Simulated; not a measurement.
Reactions of CH6O3Si, SMILES `CO[SiH](O)O`.

Gas-phase electronic energies from the program, PBE0-D4/def2-TZVP geometries. CCSD(T)/CBS is the MP2 limit (def2-TZVPP, def2-QZVPP) plus CCSD(T) − MP2 in def2-TZVPP, frozen cores. This one scheme is used for every species. DFT in def2-TZVPP. Triplets are unrestricted, without spin–orbit coupling. def2 core potentials past Kr. For Sb, Se outer-core shells are correlated without core-valence functions, which leaves a few kJ/mol of doubt a bond. Scalar relativity is left out up to krypton. One conformer a species, not always the lowest.

| reaction | HF/CBS(def2) (eV) | PBE0-D4 (eV) | r2SCAN-D4 (eV) |
| --- | --- | --- | --- |
| `CO[SiH](O)O` → `OC(O)(O)[SiH3]` | 4.70 | 4.13 | 4.27 |
| `CO[SiH](O)O` + `[AlH2][NH][SiH2]O[SiH3]` → `CO[Si](O)(O)O[SiH3]` + `[AlH2][NH][SiH3]` | -0.15 | -0.14 | -0.14 |
| `CO[SiH](O)O` + `C[SiH](F)[SeH]` → `CO[SiH](C)O` + `O[SiH](F)[SeH]` | 0.13 | 0.09 | 0.09 |
| `CO[SiH](O)O` + `CN[SiH2]F` → `CN([SiH2]F)[SiH](O)O` + CH₃OH | 0.69 | 0.46 | 0.49 |
| `CO[SiH](O)O` → `[CH2]` (triplet) + `O[SiH](O)O` | 2.53 | 3.91 | 3.71 |
| `CO[SiH](O)O` → `O[SiH2]O` + `C=O` | 2.18 | 2.42 | 2.43 |
| `CO[SiH](O)O` + `CC(=O)N[SiH2]Cl` → `O[SiH](O)N[SiH2]Cl` + `COC(C)=O` | 0.31 | 0.24 | 0.24 |
| `CO[SiH](O)O` + `C[SiH2]N` → `C[SiH2]N[SiH](O)O` + CH₃OH | 0.48 | 0.35 | 0.40 |
| `CO[SiH](O)O` + `[NH2][SbH][SH]` → `CO[Si](N)(O)O` + `[SH][SbH2]` | -0.93 | -0.87 | -0.86 |
| `CO[SiH](O)O` + `O[Si](O)(O)[O][AlH2]` → `O[SiH](O)[O][AlH2]` + `CO[Si](O)(O)O` | 0.10 | 0.08 | 0.08 |

(1) Give the CCSD(T)/CBS values in the same order. (Best estimate.)

Largest T1 diagnostic: 0.015, for `C=O`.

## Answers

(1) The calculation gave: 4.41, -0.12, 0.10, 0.48, 3.92, 2.36, 0.25, 0.37, -0.82, 0.08 eV.

Wall times of runs on species here (3 to 15 atoms): PBE0-D4/def2-TZVPP single point (26 runs), 0.35 to 15 s each on 2 to 4 threads, plus one NVIDIA H100 GPU for 7 of the runs; PBE0-D4/def2-TZVP vibrational analysis (17 runs), 1.9 s to 6 min each on 2 to 4 threads. They ran on various AMD EPYC, Arm Neoverse and Intel Xeon processors (where recorded). Some hosts and some GPUs were shared with other jobs. The program was a development build.
